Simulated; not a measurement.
Consider the silylene loss: `[SiH3]B1C[SiH]1[SiH3]` → `[SiH3]B1C[SiH2]1` + `[SiH2]`.

Gas-phase electronic energies from the program, PBE0-D4/def2-TZVP geometries. CCSD(T)/CBS is the MP2 limit (def2-TZVPP, def2-QZVPP) plus CCSD(T) − MP2 in def2-TZVPP, frozen cores. This one scheme is used for every species. Functionals use def2-TZVPP.

`[SiH3]B1C[SiH]1[SiH3]`:

Z-matrix (Å, degrees):
```
Si
B 1 1.987
H 1 1.490 2 110.7
H 1 1.491 2 114.0 3 122.4
H 1 1.491 2 108.1 3 -117.6
C 2 1.489 1 136.9 3 -108.1
Si 2 1.919 1 136.2 3 9.7
H 6 1.093 2 123.6 1 -149.5
H 6 1.089 2 122.8 1 9.7
Si 7 2.322 2 129.2 1 152.5
H 7 1.491 2 117.0 1 -30.9
H 10 1.488 7 107.8 2 6.1
H 10 1.487 7 110.2 2 -113.2
H 10 1.488 7 111.8 2 126.0
```

`[SiH3]B1C[SiH2]1`:

Z-matrix (Å, degrees):
```
Si
B 1 1.987
H 1 1.490 2 110.4
H 1 1.491 2 113.8 3 121.8
H 1 1.490 2 108.9 3 -117.8
C 2 1.486 1 135.0 3 -104.1
Si 2 1.905 1 136.3 3 11.3
H 6 1.095 2 124.8 1 -157.9
H 6 1.089 2 122.9 1 5.6
H 7 1.480 2 126.7 1 156.0
H 7 1.486 2 122.3 1 -29.2
```

`[SiH2]`:

```xyz
3

Si    0.640    0.121    0.287
H    -0.778    0.034    0.841
H     0.138   -0.155   -1.127
```

**Question.** Is it downhill or uphill in electronic energy at CCSD(T)/CBS, and by how much? (Best estimate.)

**Answer.** The program gave: Uphill: ΔE = +59.5 kcal/mol.

**Question.** What do these levels give: PBE-D4, ωB97X-V, ωB97M-V, HF/def2-TZVPP, MP2/def2-TZVPP, MP2/CBS(def2)? (Best estimate.)

**Answer.** Computed: PBE-D4 63.0, ωB97X-V 61.8, ωB97M-V 57.2, HF/def2-TZVPP 52.7, MP2/def2-TZVPP 61.7, MP2/CBS(def2) 63.3 kcal/mol.

Largest T1 diagnostic among the species: 0.015.

In def2-TZVPP, CCSD(T) changes the Hartree–Fock value by +5.2 kcal/mol (the triples alone add +1.5 kcal/mol) and MP2 changes it by +9.0 kcal/mol. From PBE to PBE0 (25 % exact exchange), in def2-TZVPP and without D4, ΔE moves by +1.5 kcal/mol. The D4 term adds +3.3 kcal/mol with B3LYP and +1.9 kcal/mol with PBE0; it sums over pairs of atoms, weighted by their polarisabilities, and B3LYP, whose exchange is more repulsive, gets the larger term.

B3LYP here is the variant with VWN-RPA as its local correlation; programs differ in this.

Wall-clock times of runs on species here (3 to 14 atoms): CCSD(T)/def2-QZVPP single point, 2.1 s on 2 threads; PBE0-D4/def2-TZVPP single point (3 runs), 0.25 to 4.1 s each on 2 to 4 threads; wB97X-V/def2-TZVPP single point (3 runs), 0.7 to 11 s each on 2 to 4 threads; wB97M-V/def2-TZVPP single point (3 runs), 0.85 to 16 s each on 2 to 4 threads; PBE0-D4/def2-TZVP relaxation (3 runs), 1.3 to 47 s each on 2 to 4 threads; CCSD(T)/def2-TZVPP single point (3 runs), 0.35 s to 13 min each on 2 to 4 threads. The processor was Arm Neoverse V2 (where recorded). Some hosts were shared, and the program was a development build.
